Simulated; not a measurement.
All-electron atom: Ta4+ in [Kr] 4d10 4f14 5s1 5p6 5d1 5f1 (not the ground configuration).

Method: Dirac Kohn-Sham, revPBE, spin-unpolarised, spherical densities, point nucleus; open shells fill j = l - 1/2 first; computed with a radial shooting solver on a logarithmic mesh with Libxc functionals.

Energy parts (eV):
| part | energy |
|---|---|
| total | -425029.59 |
| kinetic | 477236.07 |
| electron-nucleus | -1056598.03 |
| Hartree | 162929.54 |
| exchange-correlation | -8597.16 |

Orbitals (lengths in bohr, moments of r in powers of bohr):
orbital  occ.  eigenvalue (eV)       <r^4>
1s1/2       2        -67335.51   6.202e-07
2s1/2       2        -11605.35  0.00009332
2p1/2       2        -11091.73  0.00005639
2p3/2       4        -9821.412  0.00008123
3s1/2       2        -2699.005    0.003461
3p1/2       2        -2471.150    0.003064
3p3/2       4        -2197.627    0.004016
3d3/2       4        -1813.801    0.002741
3d5/2       6        -1754.224    0.002978
4s1/2       2        -592.4216     0.08220
4p1/2       2        -498.5347     0.09034
4p3/2       4        -435.6295      0.1186
4d3/2       4        -281.5510      0.1548
4d5/2       6        -269.9926      0.1688
4f5/2       6         -78.2524      0.5431
4f7/2       8         -76.2425      0.5798
5s1/2       1        -123.6346       2.465
5p1/2       2         -95.5473       3.606
5p3/2       4         -85.9216       4.778
5d3/2       1         -47.7610       14.32
5d5/2       0         -46.6600       15.52
5f5/2       1         -19.3064       222.5
5f7/2       0         -19.2463       226.5
6s1/2       0         -40.1018       62.33
6p1/2       0         -32.6608       102.4
6p3/2       0         -30.8131       126.7
6d3/2       0         -20.9172       364.9
6d5/2       0         -20.6688       382.7
6f5/2       0         -11.5089        2421
6f7/2       0         -11.4758        2450

The highest occupied level is 5f5/2 at -19.306 eV. The configuration is held as typed, so some empty levels lie below it. The density falls to 0.001 e/bohr^3 at r = 4.13 bohr.

Cost: the run behind this took 0.3 s of wall time on one thread (processor not recorded).
